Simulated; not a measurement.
The gradient vanishes at this geometry of C2H5NSi (point group Cs).

```xyz
9

C     -1.2235     0.3059    -0.0368
Si     0.3702    -0.6519    -0.0411
C      1.7877     0.5319     0.1451
N      2.6550     1.2812     0.2613
H     -1.3426     0.8548     0.8992
H     -2.0702    -0.3758    -0.1465
H     -1.2477     1.0205    -0.8617
H      0.5999    -1.3707    -1.3163
H      0.4711    -1.5959     1.0966
```
Charge 0, spin multiplicity 1.

Problem. A frequency calculation with PBE0/def2-TZVP, restricted as run follows. What does it show?

Solution. Minimum. Harmonic wavenumbers (cm⁻¹): 140, 154, 266, 356, 493, 580 (the lowest ones).
